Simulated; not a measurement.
Es2+, configuration [Xe] 4f14 5d10 5f11 6p6 6d2 (not the ground configuration). Method: scalar-relativistic Kohn-Sham, r2SCAN, spin-polarised, spherical densities, finite nucleus; open shells are filled with parallel spins first (spin-orbit coupling, left out, can overturn this in heavy ions); meta-GGA in the generalised Kohn-Sham scheme; Fermi nuclear charge, rms radius 5.85 fm (estimated from 0.836 A^(1/3) + 0.57 fm); computed with a radial shooting solver on a logarithmic mesh with Libxc functionals.

Normalised radial functions P(r) = r R(r), r in bohr:

```
   r/bohr * 5d up, o 6p up (the largest magnitude, 1.35, reaches the edge; | marks zero, & curves that meet)
 0.002745                             &
  0.00372                             &
 0.005082                             *o
 0.006887                             *o
 0.009409                             * o
  0.01275                             |*o
  0.01728                             |* o
  0.02361                             | * o
    0.032                             |  o*
  0.04371                             | o    *
  0.05924                            o|         *
  0.08029                         o   |          *
   0.1097                        o    |      *
   0.1487                           *o|
   0.2015                 *           |    o
   0.2752               *             |     o
    0.373                           o*|
   0.5096                   o         |                  *
   0.6907                        o    |                          *
   0.9361                             |        o          *
    1.279                             |        *        o
    1.733                             |  *             o
    2.349                             *        o
    3.209                             *  o
    4.349                             *o
    5.941                             &
    8.052                             &
```

5d up: eigenvalue -158.29 eV, 2 radial nodes at r = 0.141, 0.379 bohr, <r> = 0.758 bohr, 90 % of the charge inside 1.10 bohr. 6p up: eigenvalue -46.385 eV, 4 radial nodes at r = 0.0539, 0.153, 0.347, 0.774 bohr, <r> = 1.57 bohr, 90 % of the charge inside 2.26 bohr.

Time and hardware: the run behind this needed 0.27 s of wall time on one thread (processor not recorded).
